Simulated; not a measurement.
`CO[CH2][GaH][ZnH]` + H₂O → `CO[CH2][GaH][OH]` + `[ZnH2]`  (formal hydrolysis of a Ga–Zn bond)

Computed with an electronic-structure code on PBE0-D4/def2-TZVP structures; ΔE is electronic, products minus reactants. CBS: MP2 limit from def2 TZ/QZ plus the TZ coupled-cluster correction, frozen cores. This one scheme is used for every species. DFT in def2-TZVPP. B3LYP here is the variant with VWN-RPA as its local correlation; programs differ in this. For Ga outer-core shells are correlated without core-valence functions, which leaves a few kJ/mol of doubt a bond. Scalar relativity is left out up to krypton. Each species was taken in one conformer, which may not be the lowest.

| level | ΔE (kJ/mol) | difference from CCSD(T)/CBS |
| --- | --- | --- |
| PBE-D4 | -21.7 | 1.8 |
| r2SCAN-D4 | -33.4 | -9.9 |
| B3LYP-D4 | -27.4 | -3.9 |
| ωB97M-V | -29.5 | -6.0 |
| B2PLYP | -34.4 | -10.9 |
| PBE | -23.3 | 0.2 |
| r2SCAN | -33.9 | -10.4 |
| PBE0 | -21.2 | 2.3 |
| B3LYP | -30.0 | -6.5 |
| SCS-MP2/def2-TZVPP | -38.9 | -15.4 |
| CCSD/def2-TZVPP | -32.0 | -8.5 |
| CCSD(T)/def2-TZVPP | -32.6 | -9.1 |
| HF/def2-QZVPP | -35.7 | -12.2 |
| HF/CBS(def2) | -35.8 | -12.3 |
| MP2/CBS(def2) | -27.2 | -3.7 |
| CCSD/CBS(def2) | -22.9 | 0.6 |
| CCSD(T)/CBS | -23.5 | 0 |

Largest T1 diagnostic among the species: 0.016.

Wall times of runs on species here (3 to 12 atoms): PBE0-D4/def2-TZVPP single point (4 runs), 0.2 to 3.7 s each on 2 to 4 threads, plus one NVIDIA H100 GPU for one of the runs; CCSD(T)/def2-TZVPP single point (2 runs), 0.3 s to 5.6 min each on 2 to 4 threads. They ran on AMD EPYC 7R13 or Arm Neoverse V1 (where recorded). Some hosts and some GPUs were shared with other jobs. The program was a development build.
